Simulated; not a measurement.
A structure relaxed at PBE0-D4/def2-TZVP, charge 0, multiplicity 1:

```tsv
atom	x (Å)	y (Å)	z (Å)
B1	1.590	0.082	-0.640
C2	0.405	-0.131	0.338
C3	-0.992	0.157	-0.174
O4	-1.977	0.169	0.840
H5	1.452	0.679	-1.670
H6	2.683	-0.310	-0.348
H7	0.638	0.573	1.160
H8	0.463	-1.117	0.819
H9	-1.257	-0.562	-0.963
H10	-1.024	1.150	-0.628
H11	-1.981	-0.691	1.267
```

Question: Give its formula and SMILES.

Answer: C2H7BO, `BCCO`.

Question: Summarise the bond lengths by kind.

Answer: 1 × B–C 1.550 Å; 2 × B–H 1.197 to 1.199 Å; 1 × C–C 1.516 Å; 4 × C–H 1.092 to 1.107 Å; 1 × C–O 1.413 Å; 1 × H–O 0.961 Å.

All numbers were calculated with an electronic-structure code.

Wall times of runs on this molecule (11 atoms): PBE0-D4/def2-TZVP relaxation, 23 s; PBE0-D4/def2-TZVP vibrational analysis, 74 s. They ran on 2 threads of Intel Xeon 6975P-C. The hosts were shared, and the program was a development build.
